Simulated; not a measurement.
A set of 12 reactions (ligand exchange), with CCSD(T)/CBS values in kJ/mol:

| reaction | ΔE |
| --- | --- |
| `[F][Al]([F])[S][AlH2]` + HCl → `[F][Al]([F])[Cl]` + `[AlH2][SH]` | -14.8 |
| `F[SiH2][SnH3]` + HI → `F[SiH2]I` + `[SnH4]` | -69.5 |
| `CB[SiH]([SiH3])Cl` + `BS` → `BSBC` + `[SiH3][SiH2]Cl` | -79.6 |
| `CO[SiH](C)Cl` + NH₃ → `CO[SiH](N)Cl` + CH₄ | -63.3 |
| `[CH3][AlH][CH2]CCl` + `CBN` → `CB[NH][AlH][CH3]` + `CCCl` | -90.3 |
| `[OH][Ge]([GeH3])([GeH3])[GeH3]` + `O[Si](F)(Cl)Cl` → `F[Si](Cl)(Cl)[O][GeH3]` + `[OH][GeH]([GeH3])[GeH3]` | -4.3 |
| `CB(F)[SiH2][AlH2]` + `OC[SiH2][SiH3]` → `[AlH2][O]C[SiH2][SiH3]` + `CB(F)[SiH3]` | -127.3 |
| `BCO[SiH2][AlH2]` + `CC(N)=S` → `CC(=S)[NH][AlH2]` + `BCO[SiH3]` | -107.1 |
| `[SiH3]C[SiH2]Br` + `[OH][AlH2]` → `[AlH2][O][SiH2]Br` + `C[SiH3]` | -112.9 |
| `O=C=[N][AlH2]` + `OP[SiH3]` → `O[P]([AlH2])[SiH3]` + `N=C=O` | 105.3 |
| `[SiH3][O][GeH2][SiH3]` + `C[O][Mg][OH]` → `C[O][Mg][O][SiH3]` + `[OH][GeH2][SiH3]` | -21.5 |
| `F[SiH2]S[SiH2]Cl` + `O[SiH2][SiH3]` → `F[SiH2]O[SiH2][SiH3]` + `S[SiH2]Cl` | -61.2 |

Computed with an electronic-structure code on PBE0-D4/def2-TZVP structures; ΔE is electronic, products minus reactants. CCSD(T)/CBS adds triple-zeta CCSD(T) − MP2 to the extrapolated MP2 energy (def2 sets, frozen cores). This one scheme is used for every species. Functionals use def2-TZVPP. B3LYP here is the variant with VWN-RPA as its local correlation; programs differ in this. def2 core potentials past Kr. For Br, Ge, I, Mg, Sn outer-core shells are correlated without core-valence functions, which leaves a few kJ/mol of doubt a bond. Scalar relativity is left out up to krypton. Each species was taken in one conformer, which may not be the lowest. Close contacts that the SMILES don't draw, and that count in the energies: Al···F 1.99 Å in `[F][Al]([F])[S][AlH2]`.

**Question.** Give the mean, mean absolute and largest difference (level minus CCSD(T)/CBS, kJ/mol) for: PBE-D4, PBE0-D4, B3LYP-D4, ωB97X-V, B2PLYP, r2SCAN, HF/def2-TZVPP, MP2/def2-TZVPP, SCS-MP2/def2-TZVPP, CCSD/def2-TZVPP, HF/def2-QZVPP, MP2/def2-QZVPP, SCS-MP2/def2-QZVPP, CCSD/CBS(def2). (An estimate is asked.)

**Answer.** The calculation gave: 
```tsv
level	mean	mean absolute	largest
PBE-D4	8.7	12.4	22.9
PBE0-D4	6.2	8.3	19.2
B3LYP-D4	-0.6	3.7	-8.2
ωB97X-V	0.5	2.5	-8.0
B2PLYP	-3.0	4.4	-8.4
r2SCAN	1.5	3.4	8.0
HF/def2-TZVPP	-11.5	17.1	32.3
MP2/def2-TZVPP	-2.7	4.5	-12.1
SCS-MP2/def2-TZVPP	-4.8	7.0	-12.7
CCSD/def2-TZVPP	-1.7	3.7	8.5
HF/def2-QZVPP	-12.5	18.1	-34.7
MP2/def2-QZVPP	-2.8	4.4	-11.4
SCS-MP2/def2-QZVPP	-4.9	6.8	-13.0
CCSD/CBS(def2)	-1.2	2.2	5.8
```

The largest T1 diagnostic in the set is 0.018, for `N=C=O` (customary mark 0.02).

CCSD(T)/CBS is a level of theory with its own doubt, and the functionals carry their triple-zeta basis error, so these figures describe this set and don't rank the functionals.

Wall-clock times of runs on species here (2 to 15 atoms): PBE-D4/def2-TZVPP single point (48 runs), 0.25 to 15 s each on 2 to 4 threads, plus one NVIDIA H100 GPU for 2 of the runs; wB97X-V/def2-TZVPP single point (48 runs), 0.6 to 42 s each on 2 to 4 threads, plus one NVIDIA H100 GPU for 2 of the runs; MP2/def2-QZVPP single point (35 runs), 3.7 to 56 s each on 2 to 4 threads, plus one NVIDIA H100 GPU for 3 of the runs; PBE0-D4/def2-TZVP vibrational analysis (35 runs), 1.5 s to 3.7 min each on 2 to 4 threads, plus one NVIDIA H100 GPU for 2 of the runs. They ran on various AMD EPYC, Arm Neoverse and Intel Xeon processors (where recorded). Some hosts and some GPUs were shared with other jobs. The program was a development build.
